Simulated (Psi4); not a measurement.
Intended: H2Te, charge +1, doublet, geometry from GFN2-xTB (a state made from the parent by changing its charge; the spin is typed, not shown lowest) (core potentials on Te), HF/def2-SVP (Psi4).

The Psi4 input:
```
memory 2 GB

molecule {
1 2
Te
H  1 1.646390
H  1 1.646390 1 92.192611
}

set {
  basis def2-svp
  reference uhf
}

energy('scf')
print_variables()
```

It wrote (shortened):

```
Traceback (most recent call last):
  File "psi4", line 375, in <module>
  File "<string>", line 15, in <module>
  File "site-packages/psi4/driver/molutil.py", line 288, in geometry

RuntimeError:
Fatal Error: Atom used multiple times on line
The most recent 5 function calls were:

psi::PsiException::PsiException(std::__cxx11::basic_string<char, std::char_traits<char>, std::allocator<char> >, char const*, int)

Printing out the relevant lines from the Psithon --> Python processed input file:
    from psi4.driver.wrapper_database import database, db, DB_RGT, DB_RXN
    from psi4.driver.wrapper_autofrag import auto_fragments
    psi4_io = core.IOManager.shared_object()
    core.set_memory_bytes(2000000000)

--> geometry("""
    1 2
    Te
    H  1 1.646390
    H  1 1.646390 1 92.192611
    """)

!----------------------------------------------------------------------------------!
!                                                                                  !
! Fatal Error: Atom used multiple times on line                                    !
! The most recent 5 function calls were:                                           !
! psi::PsiException::PsiException(std::__cxx11::basic_string<char,                 !
!     std::char_traits<char>, std::allocator<char> >, char const*, int)            !
!                                                                                  !
!----------------------------------------------------------------------------------!
```

Q: What went wrong, and how is it mended?

A: Row 3 names one atom for both the bond and the angle. The program stops before any SCF cycle: `Fatal Error: Atom used multiple times on line`. Mend: name two different atoms.
```diff
 H  1 1.646390
-H  1 1.646390 1 92.192611
+H  1 1.646390 2 92.192611
 }
```
The mended run converges to -267.84442 Eh.
